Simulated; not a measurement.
Reactions of C2H6ClNSi, SMILES `CN(C)[Si]Cl`.

Program: an electronic-structure code. Geometries: PBE0-D4/def2-TZVP. ΔE: electronic, gas phase. CCSD(T)/CBS is the MP2 limit (def2-TZVPP, def2-QZVPP) plus CCSD(T) − MP2 in def2-TZVPP, frozen cores. This one scheme is used for every species. Each species was taken in one conformer, which may not be the lowest.

(1) Order these by ΔE at CCSD(T)/CBS, lowest first. (An estimate is asked.)
A. `CN(C)[Si]Cl` + `CO[SiH](C)[SiH3]` → `C[Si]N(C)C` + `CO[SiH]([SiH3])Cl`
B. `CN(C)[Si]Cl` + H₂O → `O[Si]Cl` + `CNC`
C. `CN(C)[Si]Cl` + `O[SiH2][SiH2]CF` → `CN(C)[Si]F` + `O[SiH2][SiH2]CCl`
D. `CN(C)[Si]Cl` + `C[SiH](O)O` → `C[Si]Cl` + `CN(C)[SiH](O)O`

Largest T1 diagnostic: 0.014, for `O[Si]Cl`.

Results:

(1) C (-79.2 kJ/mol), B (-16.7 kJ/mol), A (+35.8 kJ/mol), D (+68.2 kJ/mol).

Wall-clock times of runs on species here: PBE0-D4/def2-TZVP vibrational analysis (10 runs), 0.8 s to 3.2 min each. They ran on 2 to 4 threads of various AMD EPYC and Arm Neoverse processors (where recorded). Some shared hosts; development build.
